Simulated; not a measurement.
Ge₂C₅, relaxed as a singlet with RKS r2SCAN-D4/def2-SVP, starting from the GFN2-xTB geometry. Force threshold 0.02 eV/Å.

The restricted singlet is unstable towards broken spin symmetry in Hartree–Fock (as tested in another run); at r2SCAN-D4/def2-SVP this wasn't settled. Another isomer (singlet) lies 1.29 eV lower at PBE0-D4/def2-TZVP; other spin states weren't run for this one.

Start:

```xyz
7

Ge   -0.5848   -0.5442    1.9458
Ge    0.3668   -0.1566   -2.4802
C     0.5807    0.9214    0.5558
C    -0.2914   -0.9919   -0.1089
C     0.5236    0.1762   -0.6234
C     0.4712    1.1245    1.8028
C    -1.0660   -0.5296   -1.0919
```

```tsv
step	energy (eV)	largest force component (eV/Å)	SCF passes
1	-118191.5913	0.794	23
2	-118191.6596	0.413	24
3	-118191.6987	0.198	24
4	-118191.7041	0.213	24
5	-118191.7062	0.187	25
6	-118191.7077	0.042	26
7	-118191.7085	0.038	25
8	-118191.7086	0.015	27
```

Force components are those of the run's own axes.

End:

```xyz
7

Ge   -0.6647   -0.4617    1.9088
Ge    0.3393   -0.0984   -2.4710
C     0.6331    0.9432    0.5726
C    -0.2419   -1.0143   -0.1525
C     0.5474    0.2005   -0.6065
C     0.5171    1.0975    1.8366
C    -1.1303   -0.6669   -1.0880
```

By distances, no bond broke or formed. The bond that changes most is C5–C7, from 1.80 to 1.95 Å (atoms count from 1).

No frequencies were taken in this run, so the end may be a saddle point.

Hardware: 4 threads of Arm Neoverse V1 on a shared host. Wall time 20 s.
